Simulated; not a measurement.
Reactions of `Cc1cc(C)on1`.

Program: an electronic-structure code. Geometries: PBE0-D4/def2-TZVP. ΔE: electronic, gas phase. CCSD(T)/CBS is the MP2 limit (def2-TZVPP, def2-QZVPP) plus CCSD(T) − MP2 in def2-TZVPP, frozen cores. DFT in def2-TZVPP. Each species was taken in one conformer, which may not be the lowest.

| reaction | r2SCAN-D4 (eV) | MP2/CBS(def2) (eV) | B2PLYP (eV) | CCSD(T)/CBS(def2) (eV) |
| --- | --- | --- | --- | --- |
| `Cc1cc(C)on1` + `CB(N)[SiH3]` → `CNB(C)[SiH3]` + `Cc1ccon1` | 0.63 | 0.62 | 0.60 | 0.59 |
| `Cc1cc(C)on1` + `CC(C)S` → `CSC(C)C` + `Cc1ccno1` | 0.29 | 0.25 | 0.30 | 0.28 |
| `Cc1cc(C)on1` + `[SiH3]SCS` → `CSCS[SiH3]` + `Cc1ccon1` | 0.22 | 0.17 | 0.24 | 0.20 |
| `Cc1cc(C)on1` + `N[SiH](N)S` → `CN[SiH](N)S` + `Cc1ccno1` | 0.64 | 0.65 | 0.61 | 0.62 |

Largest T1 diagnostic: 0.015, for `Cc1ccon1`.

Wall-clock times of runs on species here: CCSD(T)/def2-TZVPP single point (11 runs), 20 s to 17 min each. They ran on 2 to 4 threads of various AMD EPYC, Arm Neoverse and Intel Xeon processors (where recorded), plus one NVIDIA H100 GPU for one of the runs. Some shared hosts and GPUs; development build.
